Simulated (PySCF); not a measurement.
Checking a proposed structure

A compound C₄H₁₁F₃OSi₂ gives the data below (simulated from a calculation) and was assigned the structure `CC(C)(O[SiH2][SiH3])C(F)(F)F`.

13C{1H} NMR (computed): δ 137.5 (C), 53.0 (CH3), 10.6 (CH3), 1.1 (CH).

1H NMR (600 MHz, computed): δ 4.99 (m, 1H), 4.02 (d, 3H), 3.84 (s, 3H), 1.26 (d, 3H), 0.52 (m, 1H).

- coordinates at the GFN2-xTB level
- shielding tensors at PBE0/pcSseg-1 (GIAO)
- code: PySCF
- no relativistic terms, fast rotation and ring inversion assumed for equivalent nuclei, a single conformation, isolated molecule

Shifts are taken against calculated references (same method and geometry level): 1H (σref 31.72), 13C (σref 186.93) vs TMS.

**Question.** Compare with the shifts computed for the proposed structure, pairing carbons in order of shift.

**Answer.** Structure with atom numbers: `[CH3:1][C:2]([CH3:3])([O:4][SiH2:5][SiH3:6])[C:7]([F:8])([F:9])[F:10]` (H(Xn): hydrogen on atom n).

```csv
atom,computed for proposal,given list,difference
C7,135.3,137.5,-2.2
C2,76.3,53.0,+23.3
C1,24.8,10.6,+14.2
C3,24.8,1.1,+23.7
```

The rms difference is 18.1 ppm and the largest +23.7 ppm at C3 (methyl carbon). The proposal also would give 3 carbon signals, not 4. The carbon types in order of shift don't match either: C, C, CH3, CH3 for the proposal against C, CH3, CH3, CH in the data. The proposal doesn't fit.

**Question.** Which isomer fits?

**Answer.** `C([Si@@H](OC)[C@H](C)[SiH3])(F)(F)F`.

Carbon types of the structure: 1 × C, 1 × CH, 2 × CH3, leaving 4 H on heteroatoms. δC 137.5: CF3 carbon; 3 electronegative neighbours deshield it. δC 53.0: methyl carbon bonded to O; pulled downfield by the heteroatom. δC 10.6: methyl carbon; saturated and bonded to C and H only. δH 0.52: hydrogen on an sp3 CH bonded to 2 Si; an electropositive neighbour shields it, as in TMS itself.

The data come from this structure; uniqueness wasn't tested.

Splittings by 19F in the carbon and heteronuclear signals aren't shown, as no couplings were computed. Shifts are as computed. Against solution values, carbons near 30 ppm lie about +3 ppm off and those near 130 ppm about +5 ppm. Of 1211 compounds with measured shifts, 218 miss one by over three times the rms of a fit or turn the order of signals round; such compounds aren't used in these exercises. Multiplicities follow the n + 1 count of equivalent neighbours, as no J values were calculated; m marks all less simple cases, F and P coupling included.

Time and hardware: of two timed runs behind this (PBE0/pcSseg-1 NMR shielding; inputs of 21 atoms), the shorter needed 75 s of wall time and the longer 89 s, on one thread of AMD EPYC 7R13 or Arm Neoverse V2. The hosts were shared, so the times are rough.
